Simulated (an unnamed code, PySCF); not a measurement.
Reaction R1 + R2 → P1 + P2, each structure at its B3LYP-D3(BJ)/def2-SVP stationary point, reached from a drawn start (curvature not checked).
R1: SiCl4 (SMILES Cl[Si](Cl)(Cl)Cl), charge 0, multiplicity 1.
R2, H4O4Si (SMILES O[Si](O)(O)O) (charge 0, multiplicity 1):
```xyz
9

O     -0.63829    -1.21417     0.92081
Si     0.00000     0.00000     0.00000
O      0.50092    -0.70198    -1.40918
O      1.17793     0.70688     0.91777
O     -1.04060     1.20926    -0.42938
H     -1.08485    -1.91450     0.43065
H      0.58399    -0.10534    -2.16234
H      1.65710     0.11186     1.50642
H     -1.15630     1.90787     0.22536
```
P1: Cl3H3O4Si2 (SMILES O[Si](O)(O)O[Si](Cl)(Cl)Cl), charge 0, multiplicity 1.
P2: HCl (SMILES Cl), charge 0, multiplicity 1.

```
level                                                     reaction energy (kcal/mol)  minus MP2/CBS(cc-pV(T+d)Z, cc-pV(Q+d)Z) + ΔCCSD(T)/cc-pV(T+d)Z
--------------------------------------------------------  --------------------------  --------------------------------------------------------------
HF/cc-pV(T+d)Z                                                                 -8.99                                                           -1.24
PBE/def2-TZVPP                                                                 -3.49                                                            4.26
r2SCAN-D3(BJ)/def2-TZVPP                                                       -7.20                                                            0.55
B3LYP/def2-TZVPP                                                               -5.73                                                            2.02
B3LYP-D3(BJ)/def2-TZVPP                                                        -8.39                                                           -0.64
B3LYP-D4/def2-TZVPP                                                            -8.74                                                           -0.99
PBE0-D4/def2-TZVPP                                                             -6.37                                                            1.39
wB97X-V/def2-TZVPP                                                             -7.64                                                            0.11
wB97M-V/def2-TZVPP                                                             -7.45                                                            0.31
MP2/cc-pV(Q+d)Z                                                                -7.30                                                            0.46
SCS-MP2/cc-pV(Q+d)Z                                                            -7.76                                                            0.00
CCSD/cc-pV(D+d)Z                                                               -9.26                                                           -1.50
CCSD(T)/cc-pV(D+d)Z                                                            -9.44                                                           -1.69
MP2/CBS(cc-pV(T+d)Z, cc-pV(Q+d)Z) + ΔCCSD(T)/cc-pV(T+d)Z                       -7.76                                                            0.00
```

 The comparison column counts from a level with limits of its own.

P less R. No zero-point or thermal terms. One arrangement of each flexible species, with no search for the lowest.

Cores are frozen in the correlated methods. CBS(a, b) extrapolates the correlation energy as X⁻³ and adds the Hartree–Fock energy of set b.

Programs: unnamed code; PySCF for the D3/D4 terms. All values are computed, each at the level named.
